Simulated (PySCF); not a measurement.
Series: boranes of cluster implantation. All species are isolated molecules in the gas phase. Each species was relaxed from one start; no search for lower structures was made at this level.

Calculation: ωB97X-D3(BJ)/def2-SVP // B3LYP-D3(BJ)/def2-SVP run with PySCF. All candidates: neutral, multiplicity 1. Excitations are Tamm–Dancoff values on a coarser integration grid. The basis has no diffuse functions, so Rydberg states are missing or too high.

```
Item                     Value
-------------------  ---------
HOMO–LUMO gap          9.90 eV
T1 excitation (TDA)    4.30 eV
HOMO                 -10.72 eV
```

Task: Which member has these values?
A) ortho-carborane
B) decaborane(14), B10H14
C) diborane(6), B2H6

Result: B, decaborane(14), B10H14. The others give diborane(6), B2H6: 13.06 eV, 6.48 eV, -11.78 eV; ortho-carborane: 13.03 eV, 7.40 eV, -11.32 eV
